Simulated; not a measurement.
Several settings on one geometry of Mo(CH)Cl3 (CHCl3Mo) (that of the charge 0 singlet, PBE0-D4/def2-SVP). The program on 4 threads of Arm Neoverse V2 on a shared host; times are rough.

Cartesian coordinates in Å:
```
Mo -0.0066 -0.0037 -0.4829
C 0.0165 0.0097 1.2151
H 0.0313 0.0182 2.3096
Cl 2.1800 -0.0033 -1.0436
Cl -1.1151 1.8897 -1.0142
Cl -1.1060 -1.9106 -0.9839
```

Totals from different functionals, basis sets or treatments of relativity can't be compared as stabilities.

In the def2 sets Mo takes a core potential; there is no spin–orbit coupling. Correlated methods freeze 16 core orbitals; core or outer-core shells of Mo are correlated, in sets that lack core-valence functions.

The spins typed aren't always the lowest for that charge.

Question: Give the basis size and estimate the energy, ⟨S²⟩ and time of these runs.

| run | method | charge | state | further keys |
| --- | --- | --- | --- | --- |
| 1 | UHF, rpa/def2-SVPD | 0 | triplet | – |
| 2 | RKS ωB97X-V/def2-mTZVP | 0 | singlet | accuracy: high |
| 3 | ROKS ωPBEh/def2-mTZVPP | -1 | doublet | fitting: {mean_field: def2-universal-jkfit} |

Answer: 
```
run  functions  energy (Eh)  ⟨S²⟩  wall time
  1        143   -1484.9812  2.31       41 s
  2        121   -1487.3789     –       38 s
  3        138   -1487.2756     –       35 s
```

The highest occupied level of an anion often lies above zero with these methods, and sets without diffuse functions describe the outer electron poorly. At UHF, rpa/def2-SVPD the charge 0 triplet is spin-contaminated (final ⟨S²⟩ up to 2.31, 2.00 for a pure state). The restricted singlet is unstable towards broken spin symmetry in Hartree–Fock (as tested in another run); at RKS ωB97X-V/def2-mTZVP this wasn't settled.
